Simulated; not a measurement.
`[OH][InH][ZnH]` + `BC[SiH3]` → `[OH][InH2]` + `B[CH]([SiH3])[ZnH]`  (redistribution)

Isolated molecules relaxed with PBE0-D4/def2-TZVP; ΔE leaves out vibrations. CCSD(T)/CBS adds triple-zeta CCSD(T) − MP2 to the extrapolated MP2 energy (def2 sets, frozen cores). DFT in def2-TZVPP. Elements past krypton have def2 core potentials. For In outer-core shells are correlated without core-valence functions, which leaves a few kJ/mol of doubt a bond. Scalar relativity is left out up to krypton. One conformer a species, not always the lowest.

Problem. Is it downhill or uphill in electronic energy at CCSD(T)/CBS, and by how much? (An estimate is asked.)

Solution. The calculation gave: Uphill: ΔE = +0.41 eV.

Problem. What do these levels give: PBE-D4, r2SCAN-D4, PBE0, CCSD(T)/def2-TZVPP, HF/def2-QZVPP, CCSD/CBS(def2)? (Best estimate.)

Solution. The calculation gave: PBE-D4 0.42, r2SCAN-D4 0.37, PBE0 0.47, CCSD(T)/def2-TZVPP 0.33, HF/def2-QZVPP 0.64, CCSD/CBS(def2) 0.47 eV.

Largest T1 diagnostic among the species: 0.017.

In def2-TZVPP, CCSD(T) changes the Hartree–Fock value by −0.32 eV (the triples alone add −0.06 eV) and MP2 changes it by −0.35 eV. The D4 term adds −0.08 eV with B3LYP and −0.04 eV with PBE0; it sums over pairs of atoms, weighted by their polarisabilities, and B3LYP, whose exchange is more repulsive, gets the larger term.

B3LYP here is the variant with VWN-RPA as its local correlation; programs differ in this.

Wall times of runs on species here (5 to 11 atoms): PBE-D4/def2-TZVPP single point (4 runs), 1 to 2.7 s each; r2SCAN-D4/def2-TZVPP single point (4 runs), 1.8 to 5.5 s each; PBE0-D4/def2-TZVP relaxation (4 runs), 7.5 to 39 s each; PBE0-D4/def2-TZVP vibrational analysis (3 runs), 24 to 96 s each. They ran on 2 to 4 threads of various AMD EPYC and Arm Neoverse processors. The hosts were shared, and the program was a development build.
